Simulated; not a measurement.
Breaking the Be1–H2 bond in BeHI (SMILES [BeH][I]) (multiplicity 1 held, fragments rigid). Energies count from the point at 1.323 Å.
Geometry at that point (charge 0, multiplicity 1):
```xyz
3

Be     0.00000     0.00000    -1.96186
H      0.00000     0.00000    -3.28470
I      0.00000     0.00000     0.21004
```

```json
[
 {"level": "R-MP2/def2-SVPD", "energy at R = 4.233 Å (eV)": "5.387", "cost": "-"},
 {"level": "U-MP2/def2-SVPD", "energy at R = 4.233 Å (eV)": "3.806", "cost": "-"},
 {"level": "R-SCS-MP2/def2-SVPD", "energy at R = 4.233 Å (eV)": "5.175", "cost": "-"},
 {"level": "U-SCS-MP2/def2-SVPD", "energy at R = 4.233 Å (eV)": "3.929", "cost": "-"},
 {"level": "R-CCSD/def2-SVPD", "energy at R = 4.233 Å (eV)": "4.108", "cost": "-"},
 {"level": "R-CCSD(T)/def2-SVPD", "energy at R = 4.233 Å (eV)": "3.774", "cost": "-"},
 {"level": "U-CCSD(T)/def2-SVPD", "energy at R = 4.233 Å (eV)": "3.959", "cost": "-"},
 {"level": "R-CCSDT/def2-SVPD", "energy at R = 4.233 Å (eV)": "3.950", "cost": "-"},
 {"level": "R-CCSDT(Q)/def2-SVPD", "energy at R = 4.233 Å (eV)": "3.938", "cost": "-"},
 {"level": "CASSCF(2,2)/def2-SVPD", "energy at R = 4.233 Å (eV)": "3.568", "cost": "-"},
 {"level": "SC-NEVPT2 on CASSCF(2,2)/def2-SVPD", "energy at R = 4.233 Å (eV)": "3.787", "cost": "×1"},
 {"level": "FIC-NEVPT4(SD) on CASSCF(2,2)/def2-SVPD", "energy at R = 4.233 Å (eV)": "3.924", "cost": "×1"},
 {"level": "FIC-MRCISD on CASSCF(2,2)/def2-SVPD", "energy at R = 4.233 Å (eV)": "3.916", "cost": "-"},
 {"level": "FIC-MRCISD+Q on CASSCF(2,2)/def2-SVPD", "energy at R = 4.233 Å (eV)": "3.948", "cost": "×1"}
]
```

The rows run from 3.568 (CASSCF(2,2)/def2-SVPD) to 5.387 eV (R-MP2/def2-SVPD). In def2-SVPD the value moves R-MP2 5.387, R-CCSD 4.108, R-CCSD(T) 3.774, a shift of -1.614 from R-MP2 to R-CCSD(T). At this long bond R-MP2 and R-CCSD end too high and R-CCSD(T) too low (R-CCSDT(Q) gives 3.938 and FIC-MRCISD+Q 3.948 eV), which is a failure of these methods on a closed-shell reference and not the bond's true energy.

Restricted levels (R-, RO-) in cc, def2 and unpolarised 6-31G sets keep to the state of the molecule at rest. U- levels take the lowest unrestricted solution at each point, which mixes spins at long bonds. Active spaces are followed from a long bond inwards. Curves can end on different states.

Frozen-core correlation. Filled d and f shells under p-block atoms count as core.

Doubts at one or more of the structures used: a restricted determinant that unrestricted orbitals would lower (R-MP2/def2-SVPD, R-SCS-MP2/def2-SVPD, R-CCSD/def2-SVPD, R-CCSD(T)/def2-SVPD, R-CCSDT/def2-SVPD, R-CCSDT(Q)/def2-SVPD); a spin-contaminated determinant (U-MP2/def2-SVPD, U-SCS-MP2/def2-SVPD, U-CCSD(T)/def2-SVPD); other coupled-cluster roots lie near (R-CCSD/def2-SVPD, R-CCSD(T)/def2-SVPD, R-CCSDT/def2-SVPD, R-CCSDT(Q)/def2-SVPD); T1 above 0.05 (R-CCSD/def2-SVPD, R-CCSD(T)/def2-SVPD, R-CCSDT/def2-SVPD, R-CCSDT(Q)/def2-SVPD).

Codes used: the program. Values without a source in brackets are computed. In def2 rows elements past Kr take small-core potentials, without spin–orbit coupling.

Costs are rough ratios of core time to FIC-NEVPT4(SD) on CASSCF(2,2)/def2-SVPD (about 3 s over the structures, on one shared machine); a dash marks a level with no comparable run of its own.
